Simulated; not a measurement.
# Nudged elastic band run: C₂H₄ClFSi

The input (input.yaml):

```yaml
crystal:
  periodic: [false, false, false]
  atoms:
    - { symbol: F, position_ang: [-1.782428, -0.6345, 1.670926] }
    - { symbol: Si, position_ang: [-0.508404, 0.246324, 0.984204] }
    - { symbol: C, position_ang: [0.80032, -0.620629, -0.055463] }
    - { symbol: C, position_ang: [-0.246438, 0.173607, -0.873777] }
    - { symbol: Cl, position_ang: [0.360718, 1.633575, -1.811365] }
    - { symbol: H, position_ang: [-0.240315, 1.459613, 1.799385] }
    - { symbol: H, position_ang: [0.807661, -1.69708, -0.210498] }
    - { symbol: H, position_ang: [1.802675, -0.197642, -0.011786] }
    - { symbol: H, position_ang: [-0.905387, -0.409668, -1.508826] }
basis:
  gaussian: { orbitals: "6-31G" }
hamiltonian:
  xc: pbe0
neb:
  order_check: false
  images: 7
  f_tol: 0.05
  max_iterations: 29
  final_atoms:
    - { symbol: F, position_ang: [-1.97087119, 1.66785611, 1.62030322] }
    - { symbol: Si, position_ang: [-0.88026322, 0.44276954, 1.22720223] }
    - { symbol: C, position_ang: [0.86086009, -0.69494298, -0.7455123] }
    - { symbol: C, position_ang: [-0.11158636, 0.35118775, -0.31772301] }
    - { symbol: Cl, position_ang: [-0.47280924, 1.60545388, -1.57579914] }
    - { symbol: H, position_ang: [-0.68986939, -0.50469442, 2.35326952] }
    - { symbol: H, position_ang: [1.03395511, -1.42336262, 0.05536999] }
    - { symbol: H, position_ang: [1.82785656, -0.24970354, -1.01194837] }
    - { symbol: H, position_ang: [0.49112963, -1.24096372, -1.62236214] }
  initial_path:
    images:
      - { positions_ang: [[-1.782428, -0.6345, 1.670926], [-0.508404, 0.246324, 0.984204], [0.80032, -0.620629, -0.055463], [-0.246438, 0.173607, -0.873777], [0.360718, 1.633575, -1.811365], [-0.240315, 1.459613, 1.799385], [0.807661, -1.69708, -0.210498], [1.802675, -0.197642, -0.011786], [-0.905387, -0.409668, -1.508826]] }
      - { positions_ang: [[-1.72678536, -0.6488453, 1.63852319], [-0.58494116, 0.3335923, 0.96083727], [0.75696567, -0.61108601, -0.13465199], [-0.26331477, 0.21690198, -0.86015545], [0.30940704, 1.66067045, -1.79532463], [-0.13767455, 1.38802905, 1.81341146], [0.70760396, -1.66636099, -0.15942973], [1.75460375, -0.19362543, 0.00868498], [-0.72746258, -0.52567605, -1.4890951]] }
      - { positions_ang: [[-1.67114273, -0.66319061, 1.60612037], [-0.66147833, 0.42086061, 0.93747055], [0.71361135, -0.60154302, -0.21384098], [-0.28019154, 0.26019696, -0.8465339], [0.25809609, 1.68776589, -1.77928426], [-0.03503409, 1.31644511, 1.82743791], [0.60754691, -1.63564199, -0.10836145], [1.70653249, -0.18960886, 0.02915597], [-0.54953815, -0.6416841, -1.4693642]] }
      - { positions_ang: [[-1.61550009, -0.67753591, 1.57371756], [-0.73801549, 0.50812891, 0.91410382], [0.67025702, -0.59200003, -0.29302997], [-0.29706831, 0.30349195, -0.83291235], [0.20678513, 1.71486134, -1.76324389], [0.06760636, 1.24486116, 1.84146437], [0.50748987, -1.60492298, -0.05729318], [1.65846124, -0.18559229, 0.04962695], [-0.37161373, -0.75769215, -1.4496333]] }
      - { positions_ang: [[-1.55985746, -0.69188122, 1.54131474], [-0.81455265, 0.59539722, 0.8907371], [0.62690269, -0.58245704, -0.37221897], [-0.31394508, 0.34678693, -0.8192908], [0.15547417, 1.74195678, -1.74720352], [0.17024682, 1.17327721, 1.85549083], [0.40743283, -1.57420398, -0.00622491], [1.61038999, -0.18157572, 0.07009793], [-0.1936893, -0.87370019, -1.42990241]] }
      - { positions_ang: [[-1.66261089, -0.10194688, 1.56106186], [-0.83098029, 0.5572403, 0.97485338], [0.68539204, -0.61057852, -0.4655423], [-0.2633554, 0.34788713, -0.69389885], [-0.00159668, 1.70783106, -1.70435243], [-0.04478223, 0.7537843, 1.9799355], [0.5640634, -1.53649364, 0.00917382], [1.66475663, -0.19860767, -0.20041364], [-0.02248457, -0.96551608, -1.47801734]] }
      - { positions_ang: [[-1.76536432, 0.48798745, 1.58080898], [-0.84740794, 0.51908338, 1.05896966], [0.74388139, -0.63870001, -0.55886563], [-0.21276572, 0.34898734, -0.56850691], [-0.15866754, 1.67370533, -1.66150133], [-0.25981129, 0.3342914, 2.10438017], [0.72069397, -1.4987833, 0.02457254], [1.71912328, -0.21563963, -0.47092522], [0.14872016, -1.05733196, -1.52613227]] }
      - { positions_ang: [[-1.86811775, 1.07792178, 1.6005561], [-0.86383558, 0.48092646, 1.14308595], [0.80237074, -0.6668215, -0.65218897], [-0.16217604, 0.35008755, -0.44311496], [-0.31573839, 1.63957961, -1.61865024], [-0.47484034, -0.08520151, 2.22882485], [0.87732454, -1.46107296, 0.03997127], [1.77348992, -0.23267158, -0.74143679], [0.3199249, -1.14914784, -1.57424721]] }
      - { positions_ang: [[-1.97087119, 1.66785611, 1.62030322], [-0.88026322, 0.44276954, 1.22720223], [0.86086009, -0.69494298, -0.7455123], [-0.11158636, 0.35118775, -0.31772301], [-0.47280924, 1.60545388, -1.57579914], [-0.68986939, -0.50469442, 2.35326952], [1.03395511, -1.42336262, 0.05536999], [1.82785656, -0.24970354, -1.01194837], [0.49112963, -1.24096372, -1.62236214]] }
```

Run as:

```bash
$ dft run input.yaml --threads 1 --pin off --max-ram 2048MiB --backend cpu --events-out ev --progress --plain --runs-dir out
```

Output, in part (warnings, iteration lines):

```
NEB end point (image 0): max|allowed force component| = 1.499e-2 eV/Å (the criterion of neb.relax_end_points is 1.000e-2)
NEB end point (image 8): max|allowed force component| = 6.116e-3 eV/Å (the criterion of neb.relax_end_points is 1.000e-2)
NEB iter   1: max|band force component| = 1.080e2 eV/Å  barrier→ = 26.5404 eV  barrier← = 26.0315 eV  Δτ_max = 0.2000 Å  (220 SCF iters)
NEB iter   2: max|band force component| = 2.231e1 eV/Å  barrier→ = 6.7773 eV  barrier← = 6.2684 eV  Δτ_max = 0.2000 Å  (213 SCF iters)
NEB iter   3: max|band force component| = 1.444e1 eV/Å  barrier→ = 3.9433 eV  barrier← = 3.4344 eV  Δτ_max = 0.1976 Å  (206 SCF iters)
NEB iter   4: max|band force component| = 6.750e0 eV/Å  barrier→ = 3.7999 eV  barrier← = 3.2910 eV  Δτ_max = 0.1998 Å  (197 SCF iters)
NEB iter   5: max|band force component| = 2.819e0 eV/Å  barrier→ = 3.8489 eV  barrier← = 3.3400 eV  Δτ_max = 0.2000 Å  (200 SCF iters)
NEB iter   6: max|band force component| = 1.320e0 eV/Å  barrier→ = 3.4964 eV  barrier← = 2.9875 eV  Δτ_max = 0.2000 Å  (201 SCF iters)
NEB iter   7: max|band force component| = 1.389e0 eV/Å  barrier→ = 2.8778 eV  barrier← = 2.3689 eV  Δτ_max = 0.1005 Å  (202 SCF iters)
NEB iter   8: max|band force component| = 1.115e0 eV/Å  barrier→ = 2.6592 eV  barrier← = 2.1503 eV  Δτ_max = 0.0995 Å  (193 SCF iters)
NEB iter   9: max|band force component| = 6.002e-1 eV/Å  barrier→ = 2.6963 eV  barrier← = 2.1874 eV  Δτ_max = 0.1006 Å  (190 SCF iters)
NEB iter  10: max|band force component| = 6.115e-1 eV/Å  barrier→ = 2.7137 eV  barrier← = 2.2048 eV  Δτ_max = 0.0502 Å  (190 SCF iters)
NEB iter  11: max|band force component| = 1.990e0 eV/Å  barrier→ = 2.7083 eV  barrier← = 2.1994 eV  CI = image 5  Δτ_max = 0.1006 Å  (188 SCF iters)
NEB iter  12: max|band force component| = 2.049e0 eV/Å  barrier→ = 2.6667 eV  barrier← = 2.1578 eV  CI = image 5  Δτ_max = 0.1993 Å  (191 SCF iters)
NEB iter  13: max|band force component| = 2.058e0 eV/Å  barrier→ = 2.7215 eV  barrier← = 2.2126 eV  CI = image 5  Δτ_max = 0.2000 Å  (198 SCF iters)
NEB iter  14: max|band force component| = 1.335e0 eV/Å  barrier→ = 2.9938 eV  barrier← = 2.4849 eV  CI = image 5  Δτ_max = 0.1976 Å  (205 SCF iters)
NEB iter  15: max|band force component| = 1.235e0 eV/Å  barrier→ = 3.0158 eV  barrier← = 2.5069 eV  CI = image 5  Δτ_max = 0.1981 Å  (193 SCF iters)
NEB iter  16: max|band force component| = 9.685e-1 eV/Å  barrier→ = 2.9967 eV  barrier← = 2.4878 eV  CI = image 5  Δτ_max = 0.1658 Å  (196 SCF iters)
NEB iter  17: max|band force component| = 4.634e-1 eV/Å  barrier→ = 2.9611 eV  barrier← = 2.4522 eV  CI = image 5  Δτ_max = 0.1221 Å  (191 SCF iters)
NEB iter  18: max|band force component| = 3.800e-1 eV/Å  barrier→ = 2.9500 eV  barrier← = 2.4411 eV  CI = image 5  Δτ_max = 0.2000 Å  (191 SCF iters)
NEB iter  19: max|band force component| = 5.255e-1 eV/Å  barrier→ = 2.9463 eV  barrier← = 2.4374 eV  CI = image 5  Δτ_max = 0.1007 Å  (196 SCF iters)
NEB iter  20: max|band force component| = 1.997e-1 eV/Å  barrier→ = 2.9449 eV  barrier← = 2.4360 eV  CI = image 5  Δτ_max = 0.2000 Å  (188 SCF iters)
NEB iter  21: max|band force component| = 2.023e0 eV/Å  barrier→ = 2.9444 eV  barrier← = 2.4355 eV  CI = image 5  Δτ_max = 0.1004 Å  (201 SCF iters)
NEB iter  22: max|band force component| = 3.367e-1 eV/Å  barrier→ = 2.9443 eV  barrier← = 2.4354 eV  CI = image 5  Δτ_max = 0.1906 Å  (180 SCF iters)
NEB iter  23: max|band force component| = 3.428e-1 eV/Å  barrier→ = 2.9443 eV  barrier← = 2.4354 eV  CI = image 5  Δτ_max = 0.0750 Å  (175 SCF iters)
NEB iter  24: max|band force component| = 1.036e-1 eV/Å  barrier→ = 2.9442 eV  barrier← = 2.4353 eV  CI = image 5  Δτ_max = 0.1012 Å  (164 SCF iters)
NEB iter  25: max|band force component| = 8.940e-2 eV/Å  barrier→ = 2.9442 eV  barrier← = 2.4353 eV  CI = image 5  Δτ_max = 0.1013 Å  (166 SCF iters)
NEB iter  26: max|band force component| = 1.166e-1 eV/Å  barrier→ = 2.9442 eV  barrier← = 2.4353 eV  CI = image 5  Δτ_max = 0.0504 Å  (162 SCF iters)
NEB iter  27: max|band force component| = 1.201e-1 eV/Å  barrier→ = 2.9442 eV  barrier← = 2.4353 eV  CI = image 5  Δτ_max = 0.0251 Å  (165 SCF iters)
NEB iter  28: max|band force component| = 8.609e-2 eV/Å  barrier→ = 2.9442 eV  barrier← = 2.4353 eV  CI = image 5  Δτ_max = 0.0252 Å  (158 SCF iters)
NEB iter  29: max|band force component| = 1.835e-1 eV/Å  barrier→ = 2.9442 eV  barrier← = 2.4353 eV  CI = image 5  Δτ_max = 0.0125 Å  (157 SCF iters)
Error: NEB band did not converge after 29 iterations: max|band force component| = 1.83e-1 eV/Å (threshold 5.0e-2); raise `neb.max_iterations` in a new run, which can start from the last band evaluated (`neb.initial_path`, with `crystal.atoms` and `neb.final_atoms` set to its first and last images), …
```

It did not converge within its limit. The band didn't meet its force threshold, so its energies are provisional: the largest band force was still 0.18 eV/Å, and over the last iterations the top stayed at 2.94 eV. The orbitals stay closed-shell, which can raise the energy where a bond breaks towards radicals; this wasn't checked here. Limits of this set-up: no polarisation functions.

Final band (atoms are numbered from 1 in the order of the input):

```csv
image,path coordinate (Å),energy (kJ/mol),Si2–C3 (Å),C4–H9 (Å),C3–H9 (Å)
0,0.00,0.0,1.88,1.09,2.25
1,1.35,71.8,1.93,1.09,2.18
2,2.69,97.4,2.83,1.08,2.14
3,4.04,99.0,2.62,1.08,2.16
4,5.39,107.6,3.19,1.08,2.14
5,6.74,284.1,3.02,1.24,1.44
6,7.46,113.8,2.89,1.86,1.10
7,8.19,58.5,2.85,2.10,1.10
8,8.91,49.1,2.87,2.14,1.10
```

Time of the run: 23 min on 1 thread of Intel(R) Xeon(R) Processor @ 2.50GHz (Skylake/Cascade Lake), on a shared host, peak memory 0.15 GiB.
